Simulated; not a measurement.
```yaml
crystal:
  periodic: [false, false, false]
  atoms:
    - {symbol: Si, position_ang: [-1.514189, 1.154530, -1.110141]}
    - {symbol: Si, position_ang: [1.736621, -1.469206, -1.323378]}
    - {symbol: Si, position_ang: [-1.505847, -1.163813, 1.108367]}
    - {symbol: Si, position_ang: [1.726149, 1.478616, 1.323995]}
    - {symbol: Al, position_ang: [-3.512769, -0.004489, 0.004217]}
    - {symbol: Si, position_ang: [-0.043558, -2.496113, -0.170521]}
    - {symbol: Si, position_ang: [-0.054872, 2.495562, 0.163747]}
    - {symbol: Si, position_ang: [3.004171, 0.007365, 0.002379]}
    - {symbol: H, position_ang: [-2.314318, 2.093114, -2.000943]}
    - {symbol: H, position_ang: [-0.789127, 0.198838, -2.019256]}
    - {symbol: H, position_ang: [2.643875, -2.579961, -1.794834]}
    - {symbol: H, position_ang: [1.239423, -0.738354, -2.540941]}
    - {symbol: H, position_ang: [-2.304501, -2.108942, 1.993234]}
    - {symbol: H, position_ang: [-0.784738, -0.210537, 2.022766]}
    - {symbol: H, position_ang: [1.230730, 0.746990, 2.541858]}
    - {symbol: H, position_ang: [2.626745, 2.594673, 1.795723]}
    - {symbol: H, position_ang: [-4.260455, -0.945752, -1.056850]}
    - {symbol: H, position_ang: [-4.256338, 0.929831, 1.075194]}
    - {symbol: H, position_ang: [-0.885849, -3.279071, -1.147713]}
    - {symbol: H, position_ang: [0.573199, -3.483497, 0.794291]}
    - {symbol: H, position_ang: [0.561914, 3.478915, -0.805136]}
    - {symbol: H, position_ang: [-0.897904, 3.282778, 1.136820]}
    - {symbol: H, position_ang: [3.890297, 0.820881, -0.907484]}
    - {symbol: H, position_ang: [3.891337, -0.802371, 0.914586]}
basis:
  gaussian: {orbitals: def2-TZVPD, initial_orbitals: start.molden}
magnetization: {spin_polarized: true, initial_magnetization: 1}
hamiltonian: {xc: pbe0, dispersion: d4}
scf: {omitted_lower_state_checks: [starts]}
output: {orbitals: {seedname: orbitals}}
```

The file start.molden holds the orbitals of an earlier run on this structure, at another level or in another basis.

```sh
$ dft run in.yaml --threads 4 --pin off --events-out ev --progress --plain --max-ram 6963MiB
```

(1) Does this run fit into the memory that it is given?

Results:

(1) No. It has 488 basis functions, and the program plans for 9 GiB where 7 GiB are given.

The PBE0-D4/def2-TZVPD single point behind this (24 atoms in its input) lasted 5.5 s of wall time on 4 threads of AMD EPYC 9B45. The host was shared with other jobs. The program was a development build.
